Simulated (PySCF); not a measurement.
Isomers of C5H11O4P.

All values: PBE0/pcSseg-1 (PySCF) at GFN2-xTB geometries, gas phase, one conformer each.

(1) Rank by dipole moment, lowest first.
A. `[CH3:1][O:2][P@@:3]1(=[O:4])[O:5][CH2:6][CH2:7][C@H:8]([CH3:9])[O:10]1` with C1–O2–P3–O4 27°, O2–P3–O5–C6 63°, P3–O5–C6–C7 55°, O5–C6–C7–C8 -59°, C6–C7–C8–C9 179°
B. `[CH3:1][O:2][P:3](=[O:4])([O:5][CH3:6])[O:7][CH:8]1[CH2:9][CH2:10]1` with C1–O2–P3–O4 37°, O2–P3–O5–C6 166°, O2–P3–O7–C8 -84°, P3–O7–C8–C9 98°
C. `[CH3:1][CH2:2][CH2:3][O:4][P:5]1(=[O:6])[O:7][CH2:8][CH2:9][O:10]1` with C1–C2–C3–O4 -179°, C2–C3–O4–P5 72°, C3–O4–P5–O6 29°, O4–P5–O7–C8 79°, P5–O7–C8–C9 30°, O7–C8–C9–O10 -18°, C8–C9–O10–P5 -1°
D. `[CH3:1][CH2:2][O:3][P@@:4]1(=[O:5])[O:6][CH2:7][C@H:8]([CH3:9])[O:10]1` with C1–C2–O3–P4 73°, C2–O3–P4–O5 29°, O3–P4–O6–C7 87°, P4–O6–C7–C8 33°, O6–C7–C8–C9 86°, C7–C8–O10–P4 20°
E. `[CH3:1][CH2:2][C@@H:3]1[CH2:4][O:5][P@@:6](=[O:7])([O:8][CH3:9])[O:10]1` with C1–C2–C3–C4 176°, O5–P6–O8–C9 -131°, C2–C3–C4–O5 -85°, C3–C4–O5–P6 -31°, C4–O5–P6–O7 144°, O5–P6–O10–C3 6°

(2) Rank by HOMO–LUMO gap, lowest first.
A. `[CH3:1][CH2:2][CH2:3][O:4][P:5]1(=[O:6])[O:7][CH2:8][CH2:9][O:10]1` with C1–C2–C3–O4 -179°, C2–C3–O4–P5 72°, C3–O4–P5–O6 29°, O4–P5–O7–C8 79°, P5–O7–C8–C9 30°, O7–C8–C9–O10 -18°, C8–C9–O10–P5 -1°
B. `[CH3:1][O:2][P:3](=[O:4])([O:5][CH3:6])[O:7][CH:8]1[CH2:9][CH2:10]1` with C1–O2–P3–O4 37°, O2–P3–O5–C6 166°, O2–P3–O7–C8 -84°, P3–O7–C8–C9 98°
C. `[CH3:1][CH2:2][O:3][P:4]1(=[O:5])[O:6][CH2:7][CH2:8][CH2:9][O:10]1` with C1–C2–O3–P4 -74°, C2–O3–P4–O5 -27°, O3–P4–O6–C7 -62°, P4–O6–C7–C8 -56°, O6–C7–C8–C9 59°, C7–C8–C9–O10 -60°

Results:

(1) B (0.59 D), E (3.49 D), D (3.97 D), C (4.32 D), A (5.29 D).

(2) A (9.29 eV), B (9.44 eV), C (9.64 eV).

All values together:

```tsv
SMILES	μ (D)	HOMO (eV)	LUMO (eV)	lowest IAO charge (e)	highest IAO charge (e)	lowest Hirshfeld charge (e)	highest Hirshfeld charge (e)
COP(=O)(OC)OC1CC1	0.59	-8.02	1.42	-0.914 (O)	+2.002 (P)	-0.385 (O)	+0.548 (P)
CC(C)OP1(=O)OCCO1	4.30	-8.25	1.01	-0.872 (O)	+1.986 (P)	-0.366 (O)	+0.550 (P)
CCO[P@@]1(=O)OC[C@H](C)O1	3.97	-8.19	1.20	-0.876 (O)	+1.978 (P)	-0.371 (O)	+0.549 (P)
CO[P@@]1(=O)OCC[C@H](C)O1	5.29	-8.46	1.11	-0.881 (O)	+2.003 (P)	-0.374 (O)	+0.544 (P)
CC[C@@H]1CO[P@@](=O)(OC)O1	3.49	-8.18	1.26	-0.877 (O)	+1.981 (P)	-0.372 (O)	+0.551 (P)
CCCOP1(=O)OCCO1	4.32	-8.23	1.06	-0.871 (O)	+1.984 (P)	-0.365 (O)	+0.550 (P)
CO[P@]1(=O)O[C@@H](C)[C@@H](C)O1	3.83	-8.18	1.13	-0.877 (O)	+1.983 (P)	-0.373 (O)	+0.548 (P)
CO[P@]1(=O)OC[C@H](C)CO1	5.27	-8.43	1.00	-0.880 (O)	+2.002 (P)	-0.373 (O)	+0.545 (P)
CCOP1(=O)OCCCO1	5.18	-8.48	1.16	-0.881 (O)	+1.997 (P)	-0.371 (O)	+0.546 (P)
```

Conformers: `[CH3:1][O:2][P:3](=[O:4])([O:5][CH3:6])[O:7][CH:8]1[CH2:9][CH2:10]1` with C1–O2–P3–O4 37°, O2–P3–O5–C6 166°, O2–P3–O7–C8 -84°, P3–O7–C8–C9 98°; `[CH3:1][CH:2]([CH3:3])[O:4][P:5]1(=[O:6])[O:7][CH2:8][CH2:9][O:10]1` with C1–C2–O4–P5 -162°, C2–O4–P5–O6 26°, O4–P5–O7–C8 -88°, P5–O7–C8–C9 -1°, O7–C8–C9–O10 -18°, C8–C9–O10–P5 30°; `[CH3:1][CH2:2][O:3][P@@:4]1(=[O:5])[O:6][CH2:7][C@H:8]([CH3:9])[O:10]1` with C1–C2–O3–P4 73°, C2–O3–P4–O5 29°, O3–P4–O6–C7 87°, P4–O6–C7–C8 33°, O6–C7–C8–C9 86°, C7–C8–O10–P4 20°; `[CH3:1][O:2][P@@:3]1(=[O:4])[O:5][CH2:6][CH2:7][C@H:8]([CH3:9])[O:10]1` with C1–O2–P3–O4 27°, O2–P3–O5–C6 63°, P3–O5–C6–C7 55°, O5–C6–C7–C8 -59°, C6–C7–C8–C9 179°; `[CH3:1][CH2:2][C@@H:3]1[CH2:4][O:5][P@@:6](=[O:7])([O:8][CH3:9])[O:10]1` with C1–C2–C3–C4 176°, O5–P6–O8–C9 -131°, C2–C3–C4–O5 -85°, C3–C4–O5–P6 -31°, C4–O5–P6–O7 144°, O5–P6–O10–C3 6°; `[CH3:1][CH2:2][CH2:3][O:4][P:5]1(=[O:6])[O:7][CH2:8][CH2:9][O:10]1` with C1–C2–C3–O4 -179°, C2–C3–O4–P5 72°, C3–O4–P5–O6 29°, O4–P5–O7–C8 79°, P5–O7–C8–C9 30°, O7–C8–C9–O10 -18°, C8–C9–O10–P5 -1°; `[CH3:1][O:2][P@:3]1(=[O:4])[O:5][C@@H:6]([CH3:7])[C@@H:8]([CH3:9])[O:10]1` with C1–O2–P3–O4 -3°, O2–P3–O5–C6 -112°, P3–O5–C6–C7 -97°, O5–C6–C8–C9 -158°, C6–C8–O10–P3 35°; `[CH3:1][O:2][P@:3]1(=[O:4])[O:5][CH2:6][C@H:7]([CH3:8])[CH2:9][O:10]1` with C1–O2–P3–O4 23°, O2–P3–O5–C6 -60°, P3–O5–C6–C7 -57°, O5–C6–C7–C8 -177°, C6–C7–C9–O10 -59°; `[CH3:1][CH2:2][O:3][P:4]1(=[O:5])[O:6][CH2:7][CH2:8][CH2:9][O:10]1` with C1–C2–O3–P4 -74°, C2–O3–P4–O5 -27°, O3–P4–O6–C7 -62°, P4–O6–C7–C8 -56°, O6–C7–C8–C9 59°, C7–C8–C9–O10 -60°.

Cost: 9 timed runs behind this (PBE0/pcSseg-1 NMR shielding; inputs of 21 atoms) took 48 s to 2.9 min of wall time each (median 2.2 min), on one thread of Arm Neoverse V1 (where recorded). Some hosts were shared with other jobs.
